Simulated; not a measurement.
CH$_{6}$OSSi (`[SiH3]OCS`). Total charge 0; spin multiplicity 1.

```xyz
10

Si   -0.7930   -1.4533   -0.0252
O     0.2675   -0.2945    0.4771
C     0.2178    1.0252    0.0115
S     1.4976    2.0515    0.7471
H    -0.3998   -2.7007    0.6656
H    -0.7164   -1.6253   -1.5027
H    -2.1897   -1.0752    0.3260
H    -0.7233    1.5123    0.2927
H     0.3110    1.0600   -1.0786
H     2.5283    1.4999    0.0867
```

(1) What are the harmonic wavenumbers in cm⁻¹ at PBE0-D4/def2-TZVP (finite differences of forces, unscaled)? (Best estimate.)

(2) Is this a minimum?

(3) Give the ideal-gas thermochemistry at 298.15 K and 1 bar (rigid rotor, harmonic oscillator; point group C1, symmetry number 1).

(4) And at 400, 500, 600, 800 and 1000 K?

Results:

(1) The calculation gave: 18, 123, 153, 264, 321, 698, 712, 749, 805, 834, 939, 954, 973, 1062, 1138, 1274, 1356, 1483, 2207, 2211, 2267, 2710, 3029, 3078.

(2) Yes, all 24 modes are real.

(3) Zero-point energy 175.6 kJ/mol; H(298) − E = 195.4 kJ/mol; entropy 346.2 J/(mol·K), of which translation 165.5, rotation 108.7, vibration 72.0; G(298) − E = 92.2 kJ/mol. Modes under 100 cm⁻¹ are hindered rotations or soft bends, so the harmonic entropy is rough.

(4) 
```csv
T (K),H − E (kJ/mol),S (J/mol/K),G − E (kJ/mol)
400,206.3,377.4,55.3
500,218.8,405.3,16.1
600,232.8,430.9,-25.7
800,264.5,476.3,-116.5
1000,299.8,515.5,-215.8
```

Wall-clock times of runs on this molecule (10 atoms): PBE0-D4/def2-TZVP relaxation, 16 s; PBE0-D4/def2-TZVP vibrational analysis, 97 s. They ran on 2 threads of Intel Xeon Platinum 8581C. The hosts were shared, and the program was a development build.
